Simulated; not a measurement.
Reaction (ligand exchange at a Ga–N bond): `OB[NH][GaH2]` + HI → `[GaH2][I]` + `NBO`

Program: an electronic-structure code. Geometries: PBE0-D4/def2-TZVP. ΔE: electronic, gas phase. CBS: MP2 limit from def2 TZ/QZ plus the TZ coupled-cluster correction, frozen cores. This one scheme is used for every species. DFT in def2-TZVPP. HSE06 is defined as in plane-wave codes. def2 core potentials past Kr. For Ga, I outer-core shells are correlated without core-valence functions, which leaves a few kJ/mol of doubt a bond. Scalar relativity is left out up to krypton. One conformer a species, not always the lowest. Close contacts that the SMILES don't draw, and that count in the energies: Ga···O 2.21 Å in `OB[NH][GaH2]`.

```csv
level,ΔE (kcal/mol),difference from CCSD(T)/CBS
BLYP-D4,-25.9,-1.5
r2SCAN0-D4,-26.2,-1.8
HSE06,-27.7,-3.3
CAM-B3LYP,-25.4,-1.0
RPA@PBE/def2-TZVPP,-20.7,3.7
MP2/def2-SVP,-22.9,1.5
SCS-MP2/def2-TZVPP,-23.4,1.0
HF/def2-QZVPP,-29.6,-5.2
SCS-MP2/def2-QZVPP,-24.5,-0.1
HF/CBS(def2),-29.7,-5.3
CCSD(T)/CBS,-24.4,0
```

Largest T1 diagnostic among the species: 0.013.

At CCSD(T), def2-SVP lies +2.2 kcal/mol from the extrapolated value and def2-TZVPP +2.0 kcal/mol. In def2-TZVPP, CCSD(T) changes the Hartree–Fock value by +7.2 kcal/mol (the triples alone add +0.7 kcal/mol) and MP2 changes it by +6.0 kcal/mol. From r2SCAN to r2SCAN0 (25 % exact exchange), in def2-TZVPP and without D4, ΔE moves by −0.8 kcal/mol.

CCSD(T)/CBS has its own doubt, a few kJ/mol and more with outer-core shells, so smaller differences from it don't rank the levels.

Wall-clock times of runs on species here (2 to 9 atoms): BLYP-D4/def2-TZVPP single point (4 runs), 0.3 to 3 s each; r2SCAN0-D4/def2-TZVPP single point (4 runs), 0.6 to 7.5 s each; PBE0-D4/def2-TZVP relaxation (4 runs), 2 to 38 s each; PBE0-D4/def2-TZVP vibrational analysis (4 runs), 3.6 s to 2.4 min each. They ran on 2 threads of Arm Neoverse V2 (where recorded). Some hosts were shared with other jobs. The program was a development build.
